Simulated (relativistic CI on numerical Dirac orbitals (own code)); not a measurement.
# Forbidden lines of Es56+

Calculated at this level of theory: Dirac-Coulomb-Breit CI, KLI orbitals optimised for each configuration, model QED, unscaled Slater integrals (own radial code, finite nucleus).

CI space (outside the closed core [Ar] 3d10): 4s2 4p6 4d7, 4s2 4p6 4d6 4f, 4s2 4p5 4d8, 4s2 4p5 4d7 4f, 4s 4p6 4d8, 4s 4p6 4d7 4f, 4s2 4p6 4d6 5s, 4s2 4p6 4d5 4f 5s, 4s2 4p6 4d6 5p, 4s2 4p5 4d7 5s, 4s2 4p6 4d6 5f, 4p6 4d8 4f, 4s2 4p6 4d5 5s 5p, 4s2 4p6 4d6 6s, 4s 4p6 4d7 5s, 4p6 4d9, 4p5 4d10, 4p5 4d9 4f, 4s2 4p6 4d5 5s2, 4s2 4p6 4d4 4f 5s2, 4s2 4p5 4d5 4f 5s2, 4s 4p6 4d5 4f 5s2, 4p6 4d8 5s, 4p5 4d9 5s, 4p5 4d8 4f 5s, 4p6 4d7 5s2, 4p6 4d6 4f 5s2, 4p5 4d8 5s2, 4p5 4d7 4f 5s2. Double excitations out of closed p, d and f shells are left out; levels of such configurations are missing from the list, as are those of other unlisted configurations, and high levels can miss mixing partners.

```csv
λ vac (Å),Lower,Upper,Type,A (s⁻¹),E lower (eV),E upper (eV)
36.277,4s2 4p6 4d7 4F_9/2 [1],4s2 4p6 4d6 4f 4H°_13/2 [32],M2,1.77e+05,0.000,341.767
123.42,4s2 4p6 4d7 2P_3/2 [2],4s2 4p6 4d7 2D_3/2 [12],M1,5.65e+05,8.047,108.502
124.37,4s2 4p6 4d7 4P_5/2 [7],4s2 4p6 4d7 2D_5/2 [18],M1,2.32e+06,87.535,187.223
130.60,4s2 4p6 4d7 2D_5/2 [3],4s2 4p6 4d7 2D_3/2 [12],M1,1.65e+06,13.565,108.502
132.01,4s2 4p6 4d7 4F_9/2 [1],4s2 4p6 4d7 2F_7/2 [10],M1,2.46e+05,0.000,93.923
132.89,4s2 4p6 4d7 2F_7/2 [10],4s2 4p6 4d7 2D_5/2 [18],M1,8.93e+05,93.923,187.223
135.39,4s2 4p6 4d7 4F_7/2 [4],4s2 4p6 4d7 2G_7/2 [17],M1,1.85e+06,79.880,171.458
135.83,4s2 4p6 4d7 2F_5/2 [11],4s2 4p6 4d7 2D_5/2 [18],M1,2.32e+06,95.941,187.223
139.12,4s2 4p6 4d7 4F_9/2 [1],4s2 4p6 4d7 2H_11/2 [9],M1,3.20e+05,0.000,89.119
139.16,4s2 4p6 4d7 4F_5/2 [13],4s2 4p6 4d7 2D_3/2 [19],M1,9.70e+06,164.328,253.426
141.59,4s2 4p6 4d7 4F_9/2 [5],4s2 4p6 4d7 2G_7/2 [17],M1,2.54e+06,83.896,171.458
143.26,4s2 4p6 4d7 4P_3/2 [14],4s2 4p6 4d7 2D_3/2 [19],M1,4.98e+06,166.882,253.426
144.12,4s2 4p6 4d7 4F_9/2 [5],4s2 4p6 4d7 2H_9/2 [15],M1,3.60e+06,83.896,169.922
146.82,4s2 4p6 4d7 4F_7/2 [4],4s2 4p6 4d7 4F_5/2 [13],M1,9.92e+06,79.880,164.328
147.03,4s2 4p6 4d7 4P_3/2 [6],4s2 4p6 4d7 4P_1/2 [16],M1,1.84e+06,86.274,170.602
147.78,4s2 4p6 4d7 4F_9/2 [1],4s2 4p6 4d7 4F_9/2 [5],M1,3.76e+06,0.000,83.896
147.84,4s2 4p6 4d6 4f 2L°_17/2 [69],4s2 4p6 4d6 4f 2M°_17/2 [215],M1,2.04e+06,399.253,483.118
150.51,4s2 4p6 4d7 2D_5/2 [3],4s2 4p6 4d7 2F_5/2 [11],M1,1.36e+06,13.565,95.941
150.73,4s2 4p6 4d7 2P_1/2 [8],4s2 4p6 4d7 4P_1/2 [16],M1,5.82e+06,88.343,170.602
151.55,4s2 4p6 4d6 4f 4K°_15/2 [67],4s2 4p6 4d6 4f 2K°_15/2 [210],M1,1.68e+06,398.629,480.441
152.17,4s2 4p6 4d6 4f 4H°_13/2 [32],4s2 4p6 4d6 4f 2K°_15/2 [111],M1,1.03e+06,341.767,423.247
152.71,4s2 4p6 4d6 4f 2L°_17/2 [69],4s2 4p6 4d6 4f 2K°_15/2 [210],M1,2.12e+06,399.253,480.441
153.44,4s2 4p6 4d7 2H_11/2 [9],4s2 4p6 4d7 2H_9/2 [15],M1,2.23e+06,89.119,169.922
153.81,4s2 4p6 4d7 4P_3/2 [6],4s2 4p6 4d7 4P_3/2 [14],M1,5.06e+06,86.274,166.882
154.29,4s2 4p6 4d7 2D_5/2 [3],4s2 4p6 4d7 2F_7/2 [10],M1,5.31e+05,13.565,93.923
154.41,4s2 4p6 4d7 2P_3/2 [2],4s2 4p6 4d7 2P_1/2 [8],M1,4.51e+06,8.047,88.343
155.21,4s2 4p6 4d7 4F_9/2 [1],4s2 4p6 4d7 4F_7/2 [4],M1,6.16e+06,0.000,79.880
155.73,4s2 4p6 4d6 4f 4I°_15/2 [35],4s2 4p6 4d6 4f 4K°_17/2 [116],M1,7.83e+05,344.745,424.362
155.98,4s2 4p6 4d7 2P_3/2 [2],4s2 4p6 4d7 4P_5/2 [7],M1,1.82e+06,8.047,87.535
156.26,4s2 4p6 4d7 4P_5/2 [7],4s2 4p6 4d7 4P_3/2 [14],M1,4.80e+06,87.535,166.882
157.50,4s2 4p6 4d7 2D_3/2 [12],4s2 4p6 4d7 2D_5/2 [18],M1,1.67e+06,108.502,187.223
157.94,4s2 4p6 4d6 4f 4I°_15/2 [35],4s2 4p6 4d6 4f 2K°_15/2 [111],M1,1.21e+06,344.745,423.247
158.04,4s2 4p6 4d6 4f 2K°_15/2 [111],4s2 4p6 4d6 4f 4I°_15/2 [239],M1,1.69e+06,423.247,501.698
158.49,4s2 4p6 4d7 2P_3/2 [2],4s2 4p6 4d7 4P_3/2 [6],M1,3.01e+06,8.047,86.274
158.84,4s2 4p6 4d7 4P_3/2 [6],4s2 4p6 4d7 4F_5/2 [13],M1,1.30e+06,86.274,164.328
159.91,4s2 4p6 4d7 2F_7/2 [10],4s2 4p6 4d7 2G_7/2 [17],M1,1.00e+06,93.923,171.458
161.13,4s2 4p6 4d6 4f 2K°_15/2 [87],4s2 4p6 4d6 4f 2L°_15/2 [219],M1,1.48e+06,409.905,486.851
161.45,4s2 4p6 4d7 4P_5/2 [7],4s2 4p6 4d7 4F_5/2 [13],M1,6.04e+05,87.535,164.328
161.81,4s2 4p6 4d6 4f 4I°_15/2 [35],4s2 4p6 4d6 4f 2K°_15/2 [104],M1,3.27e+06,344.745,421.367
162.14,4s2 4p6 4d6 4f 2I°_13/2 [27],4s2 4p6 4d6 4f 4K°_15/2 [67],M1,5.27e+05,322.162,398.629
163.14,4s2 4p6 4d7 2F_7/2 [10],4s2 4p6 4d7 2H_9/2 [15],M1,5.15e+05,93.923,169.922
164.18,4s2 4p6 4d7 2F_5/2 [11],4s2 4p6 4d7 2G_7/2 [17],M1,8.75e+05,95.941,171.458
167.61,4s2 4p6 4d7 2D_5/2 [3],4s2 4p6 4d7 4P_5/2 [7],M1,1.81e+06,13.565,87.535
170.52,4s2 4p6 4d7 2D_5/2 [3],4s2 4p6 4d7 4P_3/2 [6],M1,3.27e+06,13.565,86.274
186.96,4s2 4p6 4d7 2D_5/2 [3],4s2 4p6 4d7 4F_7/2 [4],M1,6.35e+05,13.565,79.880
```

Terms are leading LS components. Brackets give the number of a level in order of energy, since labels repeat. The list gives strong lines, with weight on those to low levels, among the lowest 400 of 10512 levels, so that lines to higher ones, which can be the strongest, are missing. Levels whose partners in the same complex of configurations lie outside the list can be far off, and so can their lines. Rates are taken at the computed energies, electric ones in the length gauge.

At this charge energies of transitions that change n are usually good to better than 1 %, and those within a shell (Δn = 0) to a few per cent.

LS names give the leading component of a level, which can be under half, so a name can repeat, a term be missing and a line seem to break the LS rules.

Timing: the run behind this took 8 s on one thread of AMD EPYC 9R45 (Zen 5). The host was shared with other jobs, which can slow a run.
